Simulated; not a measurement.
Reactions of `[BH2][GaH][O]CC`.

Isolated molecules relaxed with PBE0-D4/def2-TZVP; ΔE leaves out vibrations. CBS: MP2 limit from def2 TZ/QZ plus the TZ coupled-cluster correction, frozen cores. This one scheme is used for every species. def2 core potentials past Kr. For Ga, Ge, I outer-core shells are correlated without core-valence functions, which leaves a few kJ/mol of doubt a bond. Scalar relativity is left out up to krypton. One conformer a species, not always the lowest.

(1) Order these by ΔE at CCSD(T)/CBS, lowest first. (Best estimate.)
A. `[BH2][GaH][O]CC` + `CO[SiH2]N` → `BN[SiH2]OC` + `CC[O][GaH2]`
B. `[BH2][GaH][O]CC` + `BNC` → `BN(C)CC` + `[BH2][GaH][OH]`
C. `[BH2][GaH][O]CC` + `CCI` → `BCCI` + `CC[O][GaH2]`
D. `[BH2][GaH][O]CC` + `C=CC(=O)O` → `C=CC(=O)OCC` + `[BH2][GaH][OH]`
E. `[BH2][GaH][O]CC` + CH₄ → `[BH2][GaH][CH3]` + `CCO`
F. `[BH2][GaH][O]CC` + `C=C[NH][GeH3]` → `B[N]([GeH3])C=C` + `CC[O][GaH2]`
G. `[BH2][GaH][O]CC` + `C[SiH](F)P` → `BP[SiH](C)F` + `CC[O][GaH2]`
H. `[BH2][GaH][O]CC` + `C[SiH2]C(F)(F)F` → `[BH2][GaH][SiH2]C` + `CCOC(F)(F)F`

Largest T1 diagnostic: 0.015, for `C=CC(=O)O`.

Results:

(1) F (-155.8 kJ/mol), A (-138.7 kJ/mol), G (-51.4 kJ/mol), B (-22.6 kJ/mol), D (-13.6 kJ/mol), C (-5.1 kJ/mol), H (+38.8 kJ/mol), E (+86.2 kJ/mol).

Wall-clock times of runs on species here: PBE0-D4/def2-TZVP vibrational analysis (15 runs), 1.7 s to 17 min each. They ran on 2 to 4 threads of various AMD EPYC, Arm Neoverse and Intel Xeon processors (where recorded), plus one NVIDIA H100 GPU for one of the runs. Some shared hosts and GPUs; development build.
